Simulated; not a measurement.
The nuclear charge of neutral fermium is varied continuously with 100 electrons held in [Rn] 5f12 7s2. Calculated with a radial shooting solver on a logarithmic mesh with Libxc functionals: Dirac Kohn-Sham, BLYP, spin-unpolarised, spherical densities, finite nucleus; open shells fill j = l - 1/2 first; Fermi nuclear charge, rms radius 5.89 fm (estimated from 0.836 A^(1/3) + 0.57 fm). By the Hellmann-Feynman theorem dE/dZ = E(electron-nucleus)/Z, the electronic potential at the nucleus (averaged over a nucleus of fixed radius).

\begin{tabular}{lrrrrr}
Z & E (hartree) & E(electron-nucleus)/Z (hartree) & HOMO & e(HOMO) (eV) & <r> HOMO (bohr) \\ \hline
99.8 & -34698.8671 & -917.212 & 5f7/2 & -1.466 & 1.186 \\
99.9 & -34790.6769 & -918.984 & 5f7/2 & -2.546 & 1.172 \\
100 & -34882.6640 & -920.758 & 5f7/2 & -3.671 & 1.159 \\
100.1 & -34974.8286 & -922.534 & 7s1/2 & -4.611 & 3.770 \\
100.2 & -35067.1708 & -924.312 & 7s1/2 & -5.265 & 3.699 \\
100.3 & -35159.6911 & -926.094 & 7s1/2 & -5.938 & 3.633 \\
100.4 & -35252.3897 & -927.878 & 7s1/2 & -6.630 & 3.571 \\
100.5 & -35345.2668 & -929.665 & 7s1/2 & -7.339 & 3.513 \\
100.6 & -35438.3227 & -931.454 & 7s1/2 & -8.065 & 3.458 \\
100.7 & -35531.5577 & -933.247 & 7s1/2 & -8.808 & 3.406 \\
100.8 & -35624.9722 & -935.043 & 7s1/2 & -9.566 & 3.357 \\
100.9 & -35718.5663 & -936.841 & 7s1/2 & -10.339 & 3.310 \\
101 & -35812.3405 & -938.643 & 7s1/2 & -11.128 & 3.265 \\
\end{tabular}

The central difference of E at Z = 100 is -920.758 hartree, to compare with the third column; the second derivative is -17.7 hartree.

Time and hardware: 13 timed runs behind this took 0.19 to 0.38 s of wall time each (median 0.2 s), on one thread (processor not recorded).
